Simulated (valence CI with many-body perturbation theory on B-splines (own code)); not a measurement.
# Sg LXXIV: electric-dipole lines

Computed by valence CI with perturbative core correlation (CI+MBPT): five valence electrons over a frozen Dirac-Fock core [Ar] 3d10, radial functions for each j: 11 s, 11 p, 10 d, 8 f, 5 g, 2 h, with the one-electron correlation potential Σ1 (screened to all orders), the two-electron term Σ2, the three-electron term Σ3, Breit, model QED; selected single and double excitations, second order for the rest, scaled by the run's own slope (own B-spline code, finite nucleus).

The last digits are not significant, and no measured levels were compared; by estimate large intervals hold to a few tenths of a per cent, small ones and those within an open d or f shell to about a per cent. Among the levels kept, up to 2200 cm⁻¹ of a level comes from second order outside the variational space, and about a tenth of that is noise between levels of different J, which matters for small intervals.

Lines 151 to 200 of 574 in falling wavelength, among levels below 15262 × 10³ cm⁻¹, chosen from the strongest by gf and those to the six lowest levels. Wavelengths and rates use the calculated energies. Electric multipoles are in the length gauge with retardation, E1 and E2 with the static RPA response of the core. Weak lines are less certain than strong ones. Lines between different terms over intervals too small for the method are left out, as are lines whose strength nearly cancels. Where a level lies close to another of its J and parity, the split of strength between their lines is uncertain. The highest levels of a list are the least certain.

Levels are named by their leading jj configuration (3d3/2^4 stands for four electrons in 3d with j = 3/2), which in mixed levels can hold well under half, so a name can repeat and another be missing. Letters in brackets count levels of one name in rising energy.

```csv
λ vac (nm),Upper,Lower,A (s⁻¹),S (a.u.)
3.487,(4s^2 4p1/2 4p3/2 4f7/2) J=5/2 [b],(4s^2 4p1/2 4p3/2 4d5/2) J=5/2 [a],2.66e+11,3.34e-02
3.480,(4s^2 4p1/2 4p3/2 4f7/2) J=7/2 [a],(4s^2 4p1/2 4p3/2 4d5/2) J=7/2 [a],1.01e+11,1.68e-02
3.476,(4s 4p1/2^2 4p3/2 4f7/2) J=9/2 [b],(4s 4p1/2^2 4p3/2 4d5/2) J=7/2 [a],1.64e+11,3.40e-02
3.462,(4s 4p1/2^2 4p3/2 4f7/2) J=9/2 [a],(4s 4p1/2^2 4p3/2 4d5/2) J=9/2,1.84e+11,3.77e-02
3.438,(4s^2 4p1/2 4p3/2 4f7/2) J=3/2,(4s^2 4p1/2 4p3/2 4d5/2) J=3/2 [a],2.40e+11,1.93e-02
3.182,(4s^2 4p1/2 4d5/2 4f5/2) J=9/2 [b],(4s^2 4p1/2 4p3/2 4f7/2) J=7/2 [a],2.55e+11,4.05e-02
3.150,(4s^2 4p1/2 4p3/2 4d5/2) J=3/2 [a],(4s^2 4p1/2 4p3/2^2) J=1/2,9.36e+09,5.77e-04
3.148,(4s^2 4p1/2 4p3/2 4d5/2) J=7/2 [a],(4s^2 4p1/2 4p3/2^2) J=5/2,3.51e+09,4.32e-04
3.132,(4s 4p1/2^2 4d5/2^2) J=5/2,(4s 4p1/2^2 4p3/2 4d5/2) J=3/2 [b],5.49e+11,4.99e-02
3.130,(4s 4p1/2^2 4d3/2 4d5/2) J=7/2 [b],(4s 4p1/2^2 4p3/2 4d3/2) J=5/2 [b],3.15e+11,3.82e-02
3.118,(4s 4p1/2^2 4p3/2 4d5/2) J=3/2 [a],(4s 4p1/2^2 4p3/2^2) J=3/2,6.14e+11,3.67e-02
3.109,(4s^2 4p1/2 4d5/2 4f5/2) J=9/2 [a],(4s^2 4p1/2 4p3/2 4f5/2) J=9/2,1.18e+11,1.74e-02
3.103,(4s 4p1/2^2 4d5/2^2) J=9/2,(4s 4p1/2^2 4p3/2 4d5/2) J=7/2 [b],4.29e+11,6.33e-02
3.101,(4s^2 4p1/2 4d5/2 4f7/2) J=11/2 [a],(4s^2 4p1/2 4p3/2 4f7/2) J=9/2 [b],1.35e+11,2.37e-02
3.099,(4s 4p1/2^2 4d3/2 4d5/2) J=5/2 [b],(4s 4p1/2^2 4p3/2 4d3/2) J=5/2 [b],3.40e+11,3.00e-02
3.090,(4s^2 4p1/2 4d3/2 4f7/2) J=9/2 [a],(4s 4p1/2^2 4p3/2 4d5/2) J=7/2 [b],3.90e+11,5.69e-02
3.080,(4s^2 4p1/2 4d5/2^2) J=3/2,(4s^2 4p1/2 4p3/2 4d5/2) J=1/2,9.71e+11,5.60e-02
3.080,(4s 4p1/2^2 4d5/2^2) J=3/2,(4s 4p1/2^2 4p3/2 4d5/2) J=5/2 [b],3.99e+11,2.30e-02
3.080,(4s 4p1/2^2 4d5/2^2) J=7/2,(4s 4p1/2^2 4p3/2 4d5/2) J=5/2 [b],2.46e+12,2.83e-01
3.070,(4s^2 4p3/2^2 4d5/2) J=1/2,(4s^2 4p3/2^3) J=3/2,5.34e+11,1.53e-02
3.069,(4s 4p1/2^2 4d3/2 4d5/2) J=7/2 [a],(4s 4p1/2^2 4p3/2 4d3/2) J=7/2,2.25e+11,2.56e-02
3.069,(4s^2 4p1/2 4d5/2 4f7/2) J=7/2 [a],(4s^2 4p1/2 4p3/2 4f7/2) J=7/2 [b],2.59e+11,2.96e-02
3.068,(4s^2 4p1/2 4d3/2 4d5/2) J=7/2,(4s^2 4p1/2 4p3/2 4d3/2) J=7/2,3.84e+11,4.37e-02
3.066,(4s^2 4p1/2 4d5/2 4f7/2) J=3/2 [a],(4s^2 4p1/2 4p3/2 4f7/2) J=3/2,1.05e+12,5.99e-02
3.063,(4s^2 4p1/2 4d5/2^2) J=7/2,(4s^2 4p1/2 4p3/2 4d5/2) J=7/2 [b],1.46e+11,1.66e-02
3.058,(4s^2 4p1/2 4d5/2 4f7/2) J=9/2 [a],(4s^2 4p1/2 4p3/2 4f7/2) J=9/2 [b],8.79e+11,1.24e-01
3.054,(4s^2 4p1/2 4d5/2^2) J=5/2,(4s^2 4p1/2 4p3/2 4d5/2) J=3/2 [b],1.05e+12,8.83e-02
3.054,(4s^2 4p1/2 4p3/2 4d5/2) J=3/2 [a],(4s^2 4p1/2 4p3/2^2) J=5/2,1.16e+11,6.50e-03
3.053,(4s^2 4p1/2 4d5/2 4f7/2) J=13/2,(4s^2 4p1/2 4p3/2 4f7/2) J=11/2,1.43e+12,2.80e-01
3.049,(4s 4p1/2^2 4d5/2^2) J=3/2,(4s 4p1/2^2 4p3/2 4d5/2) J=3/2 [b],6.80e+11,3.81e-02
3.047,(4s^2 4p1/2 4d5/2 4f7/2) J=9/2 [a],(4s^2 4p1/2 4p3/2 4f7/2) J=7/2 [b],3.90e+11,5.44e-02
3.045,(4s^2 4p1/2 4d5/2 4f7/2) J=5/2 [a],(4s^2 4p1/2 4p3/2 4f7/2) J=5/2 [b],1.05e+12,8.80e-02
3.045,(4s^2 4p1/2 4d5/2^2) J=9/2,(4s^2 4p1/2 4p3/2 4d5/2) J=7/2 [b],2.70e+12,3.76e-01
3.042,(4s 4p1/2^2 4d3/2 4d5/2) J=5/2 [b],(4s 4p1/2^2 4p3/2 4d3/2) J=3/2 [b],4.51e+11,3.76e-02
3.042,(4s^2 4p1/2 4d5/2 4f5/2) J=9/2 [b],(4s^2 4p1/2 4p3/2 4f5/2) J=7/2 [c],2.40e+12,3.34e-01
3.040,(4s^2 4p1/2 4d3/2 4d5/2) J=9/2,(4s^2 4p1/2 4p3/2 4d3/2) J=7/2,3.45e+11,4.78e-02
3.040,(4s^2 4p1/2 4d5/2 4f7/2) J=7/2 [a],(4s^2 4p1/2 4p3/2 4f7/2) J=5/2 [a],7.16e+11,7.94e-02
3.040,(4s^2 4p1/2 4d5/2^2) J=7/2,(4s^2 4p1/2 4p3/2 4d5/2) J=5/2 [b],2.97e+12,3.30e-01
3.037,(4s^2 4p1/2 4p3/2^2) J=5/2,(4s^2 4p1/2^2 4d3/2) J=3/2,1.69e+10,1.40e-03
3.036,(4s^2 4p1/2 4d5/2 4f7/2) J=11/2 [a],(4s^2 4p1/2 4p3/2 4f7/2) J=9/2 [a],1.53e+12,2.53e-01
3.035,(4s^2 4p1/2 4d5/2 4f7/2) J=7/2 [a],(4s^2 4p1/2 4p3/2 4f7/2) J=7/2 [a],6.70e+11,7.40e-02
3.032,(4s^2 4p1/2 4d5/2 4f5/2) J=7/2 [b],(4s^2 4p1/2 4d3/2 4d5/2) J=5/2 [b],1.71e+12,1.89e-01
3.030,(4s^2 4p1/2 4p3/2 4d5/2) J=5/2 [a],(4s^2 4p1/2 4p3/2^2) J=5/2,7.50e+11,6.18e-02
3.029,(4s 4p1/2^2 4d3/2 4d5/2) J=3/2 [b],(4s 4p1/2^2 4p3/2 4d3/2) J=3/2 [b],3.98e+11,2.18e-02
3.028,(4s 4p1/2^2 4d3/2 4d5/2) J=1/2,(4s 4p1/2^2 4p3/2 4d3/2) J=1/2 [b],1.12e+12,3.07e-02
3.027,(4s^2 4p1/2 4d5/2 4f5/2) J=11/2,(4s^2 4p1/2 4p3/2 4f5/2) J=9/2,2.40e+12,3.95e-01
3.027,(4s 4p1/2^2 4d3/2 4d5/2) J=9/2,(4s 4p1/2^2 4p3/2 4d3/2) J=7/2,2.30e+11,3.14e-02
3.026,(4s^2 4p1/2 4p3/2 4f5/2) J=5/2 [b],(4s^2 4p1/2 4p3/2 4d3/2) J=5/2 [b],3.49e+11,2.86e-02
3.025,(4s^2 4p1/2 4d5/2 4f5/2) J=5/2 [b],(4s^2 4p1/2 4p3/2 4f5/2) J=3/2 [b],1.24e+12,1.02e-01
3.023,(4s 4p1/2^2 4d5/2^2) J=9/2,(4s 4p1/2^2 4p3/2 4d5/2) J=7/2 [a],9.58e+11,1.31e-01
```

Time and hardware: the run behind this needed 5.1 min (wall time) on one thread of Arm Neoverse V1. The host was shared, so the time is rough.
